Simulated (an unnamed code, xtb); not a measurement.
# Isomers of C4H7FSSi in order of energy

5 gas-phase structures of C4H7FSSi, from a drawn sample of its isomers (lower ones may exist). Each was relaxed with GFN2-xTB; where two conformers were screened, the lower at r2SCAN-D4/def2-SVP is listed:

A. `FC[Si@@H]1CC=CS1`, a singlet
B. `F[Si@@H]1C=CSCC1`, a singlet
C. `F/C=C\[C@@H]1CS[SiH2]1`, a singlet
D. `F[C@H]1[C@@H]2C[C@H]1S[SiH2]2`, a singlet
E. `CSC1=C[Si@H](F)C1`, a singlet

**Question.** Which do you expect lowest at r2SCAN-D4/def2-SVP, and how would the others follow?

**Answer.** Calculated order at r2SCAN-D4/def2-SVP: B (0.0), E (16.6), A (33.2), D (39.8), C (49.8) kcal/mol.

Energies above the lowest of each column, in kcal/mol; the last columns are at PBE0-D3(BJ)/def2-SVP geometries and were run for some of them only (a dash: not run or not comparable):

```json
{"structure": "B", "GFN2-xTB": "0.0", "HF/STO-3G": "0.0", "r2SCAN-D4/def2-SVP": "0.0", "PBE0-D3(BJ)/def2-SVP": "0.0", "CCSD(T)/def2-SVP + ΔMP2/def2-TZVPP": "0.0"}
{"structure": "E", "GFN2-xTB": "19.0", "HF/STO-3G": "25.7", "r2SCAN-D4/def2-SVP": "16.6", "PBE0-D3(BJ)/def2-SVP": "14.8", "CCSD(T)/def2-SVP + ΔMP2/def2-TZVPP": "13.7"}
{"structure": "A", "GFN2-xTB": "26.1", "HF/STO-3G": "3.7", "r2SCAN-D4/def2-SVP": "33.2", "PBE0-D3(BJ)/def2-SVP": "30.3", "CCSD(T)/def2-SVP + ΔMP2/def2-TZVPP": "35.4"}
{"structure": "D", "GFN2-xTB": "13.8", "HF/STO-3G": "3.4", "r2SCAN-D4/def2-SVP": "39.8", "PBE0-D3(BJ)/def2-SVP": "–", "CCSD(T)/def2-SVP + ΔMP2/def2-TZVPP": "–"}
{"structure": "C", "GFN2-xTB": "29.2", "HF/STO-3G": "32.2", "r2SCAN-D4/def2-SVP": "49.8", "PBE0-D3(BJ)/def2-SVP": "–", "CCSD(T)/def2-SVP + ΔMP2/def2-TZVPP": "–"}
```

Every level run on B puts it lowest or level with the lowest. Some further structures that were screened fall inside this span and aren't listed. Flexible structures stand in one conformer each, not always the lowest. Frequencies (GFN2-xTB) were run for A, B, E alone. The ΔMP2 step shifts differences by up to 3.6 kcal/mol, which makes them less sure. ΔMP2 is the change of the MP2 energy from the smaller to the larger basis.

Over these structures GFN2-xTB departs from r2SCAN-D4/def2-SVP by 10.4 kcal/mol on average once a common shift is removed. The r2SCAN-D4/def2-SVP energy: about 2.3 s on a shared host (unnamed code).

Hardware used for the timed runs behind this: 4 threads of Arm Neoverse V1. The machines were shared with other jobs. The unnamed code was a development build.
